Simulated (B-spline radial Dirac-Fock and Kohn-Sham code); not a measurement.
Two-hole binding energies of Pa

System: atomic protactinium in the configuration [Rn] 5f3 6d1 7s1 (not the ground configuration).

Input file task.json (cfg lists n, l and occupation; rrms is the nuclear radius in fm):

```json
{"items": [{
  "Z": 91,
  "q": 0,
  "cfg": [[1, 0, 2], [2, 0, 2], [2, 1, 6], [3, 0, 2], [3, 1, 6], [3, 2, 10], [4, 0, 2], [4, 1, 6], [4, 2, 10], [4, 3, 14], [5, 0, 2], [5, 1, 6], [5, 2, 10], [5, 3, 3], [6, 0, 2], [6, 1, 6], [6, 2, 1], [7, 0, 1]],
  "A": 231,
  "rrms": 5.6995,
  "do": ["binding", "quiet", "double"]
}]}
```

Run with: `python xray_run.py task.json out`

Level of theory: ΔSCF Dirac-Fock with Breit, self-energy and vacuum polarisation, finite nucleus, configuration average; a radial atomic solver. U is the two-hole binding energy less the two single-hole energies, the effective repulsion of the holes after relaxation. Each two-hole energy is an average over J within one jj subconfiguration.

```
          holes  E(a) (eV)  E(b) (eV)  E(ab) (eV)  U (eV)
   1s⁻¹ 2p1/2⁻¹   112593.1    20312.3           ?       ?
   1s⁻¹ 3p1/2⁻¹   112593.1     5009.8    117783.6   180.7
        2p1/2⁻²    20312.3    20312.3     41036.8   412.2
   2s⁻¹ 2p3/2⁻¹    21113.3    16729.6     38107.1   264.2
   2s⁻¹ 3p1/2⁻¹    21113.3     5009.8     26255.3   132.2
   2p1/2⁻¹ 3s⁻¹    20312.3     5370.9     25808.8   125.5
2p1/2⁻¹ 3p3/2⁻¹    20312.3     4179.4     24613.4   121.7
2p1/2⁻¹ 3d5/2⁻¹    20312.3     3442.1     23882.3   127.9
2p3/2⁻¹ 3d3/2⁻¹    16729.6     3609.2     20472.0   133.1
3p1/2⁻¹ 3p3/2⁻¹     5009.8     4179.4      9272.2    82.9
        3d5/2⁻²     3442.1     3442.1      6977.6    93.5
        4d5/2⁻²      710.5      710.5      1454.1    33.0
        5p3/2⁻²      197.4      197.4       411.3    16.5
        5d3/2⁻²      100.2      100.2       215.3    14.9
```

Question: Give the missing two-hole energy and U.

Answer: E(ab) = 133510.4 eV and U = 605.0 eV.

Values without a named source are computed, but for edge energies of neutral atoms, which are taken from tables.
